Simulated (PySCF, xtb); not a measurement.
Si(F)3(Me) (CH3F3Si), SMILES F[Si](F)(C)F.

GFN2-xTB in xtb at its own geometry gives an orbital gap of 8.54 eV and a dipole moment of 3.20 D.

Coordinates come from a ωB97X-D3(BJ)/def2-SVP optimisation.

Task: What does CAM-B3LYP/def2-TZVP in PySCF give? (An estimate is asked for; the answer gives what the named calculation found.)

Result: gap 13.52 eV (levels -12.00 and 1.52 eV), dipole 2.61 D.
